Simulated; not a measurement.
Species: CH₅B₂, SMILES `B[B-]C` (charge -1, multiplicity 3).

Task: Give a relaxed geometry from the program with B3LYP-D3(BJ)/def2-TZVPD.

Result: Several could match; the one computed here: the end point of this relaxation (other conformers can exist; outside a Z-matrix the atoms follow the SMILES, hydrogens last).
Bonds (Å): B1–B2 1.617, B1–H4 1.228, B1–H5 1.212, B2–C3 1.582, C3–H6 1.108, C3–H7 1.097, C3–H8 1.097. Bond angles (°): B2–B1–H4 119.9, B2–B1–H5 126.3, H4–B1–H5 113.8, B1–B2–C3 136.1, B2–C3–H6 112.2, B2–C3–H7 112.2, B2–C3–H8 112.1, H6–C3–H7 107.1, H6–C3–H8 107.0, H7–C3–H8 105.8.
